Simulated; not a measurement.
The structure below was handed to an optimiser as a first guess. NTi, multiplicity 2.

```xyz
2

Ti     0.0425    -0.0455    -0.8669
N     -0.0425     0.0455     0.8669
```
Charge 0, spin multiplicity 2.

Task: Does this structure survive relaxation with PBE0/def2-TZVP, unrestricted as run, and what comes out?

Result: After 7 energy evaluations the energy has fallen by 16.9 kcal/mol and the intended bonds are there. The end point (C∞v): minimum.

Final geometry:
Distances (Å): Ti1–N2 1.543.

No other multiplicity that converged ends lower. At the end point <S²> = 0.76. Bonds are judged by distance (1.2 times the sum of covalent radii, 1.32 for bridging hydrogen, 1.5 where pieces are held stiffly; atoms across a flat four-ring of two O, N, S or halogen bridges, and doubly bridged s-block atoms, are not joined).
